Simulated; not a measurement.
Reaction (substitution at a C–B bond): `OCBCF` + `C[SiH2]N` → `C[SiH2]NCF` + `BCO`

Calculated with an electronic-structure code (gas phase, PBE0-D4/def2-TZVP geometries, no zero-point term in ΔE). CCSD(T)/CBS is the MP2 limit (def2-TZVPP, def2-QZVPP) plus CCSD(T) − MP2 in def2-TZVPP, frozen cores. Functionals use def2-TZVPP. Each species was taken in one conformer, which may not be the lowest. Close contacts that the SMILES don't draw, and that count in the energies: B···O 1.70 Å in `OCBCF`; O···B 1.68 Å in `BCO`.

`OCBCF`:

Z-matrix (Å, degrees):
```
C
B 1 1.551
O 1 1.494 2 67.8
H 1 1.086 2 122.5 3 97.0
H 1 1.086 2 122.4 3 -102.2
C 2 1.573 1 120.1 3 -96.4
H 2 1.198 1 118.4 3 93.8
H 3 0.963 1 109.3 2 -99.5
F 6 1.396 2 112.8 1 153.8
H 6 1.099 2 109.8 1 -86.7
H 6 1.097 2 112.6 1 32.3
```

`C[SiH2]N`:

Cartesian coordinates in Å:
```
C -0.789 1.155 0.029
Si 0.688 0.011 -0.077
N 0.360 -1.674 0.046
H -0.473 2.198 -0.060
H -1.309 1.041 0.983
H -1.505 0.951 -0.772
H 1.625 0.351 1.028
H 1.356 0.227 -1.390
H 0.114 -2.087 0.930
H -0.066 -2.172 -0.718
```

`C[SiH2]NCF`:

Cartesian coordinates in Å:
```
C -1.578 0.409 -0.739
Si -0.368 -0.986 -0.492
N 1.169 -0.336 -0.001
C 1.325 0.678 0.956
F 1.114 0.228 2.270
H -1.810 0.910 0.204
H -1.195 1.150 -1.444
H -2.516 0.012 -1.136
H -0.940 -1.960 0.481
H -0.106 -1.724 -1.757
H 1.969 -0.945 -0.073
H 2.338 1.086 0.939
H 0.598 1.476 0.793
```

`BCO`:

```xyz
8

B    -0.823    0.336    0.116
C     0.576   -0.190    0.533
O     0.498    0.211   -0.909
H    -1.098    1.487    0.273
H    -1.660   -0.460   -0.205
H     0.799   -1.249    0.632
H     1.318    0.444    1.007
H     0.390   -0.579   -1.448
```

```
             level  ΔE (kJ/mol)  difference from CCSD(T)/CBS
           ωB97X-V         24.1                         -4.5
            B2PLYP         26.8                         -1.8
               PBE         26.7                         -1.9
            r2SCAN         26.9                         -1.7
     HF/def2-TZVPP         25.9                         -2.7
    MP2/def2-TZVPP         25.7                         -2.9
SCS-MP2/def2-TZVPP         24.7                         -3.9
   CCSD/def2-TZVPP         26.8                         -1.8
    MP2/def2-QZVPP         27.5                         -1.1
      HF/CBS(def2)         26.2                         -2.4
       CCSD(T)/CBS         28.6                            0
```

Largest T1 diagnostic among the species: 0.012.

CCSD(T)/CBS has its own doubt, a few kJ/mol and more with outer-core shells, so smaller differences from it don't rank the levels.

Wall-clock times of runs on species here (8 to 13 atoms): PBE0-D4/def2-TZVPP single point (4 runs), 1.6 to 3.6 s each; wB97X-V/def2-TZVPP single point (4 runs), 4.8 to 10 s each; MP2/def2-QZVPP single point (4 runs), 10 to 41 s each; PBE0-D4/def2-TZVP relaxation (4 runs), 16 to 48 s each; PBE0-D4/def2-TZVP vibrational analysis (3 runs), 49 s to 3.1 min each; CCSD(T)/def2-TZVPP single point (4 runs), 20 s to 4.9 min each. They ran on 2 to 4 threads of various Arm Neoverse processors (where recorded). Some hosts were shared, so the times are rough. The program was a development build.
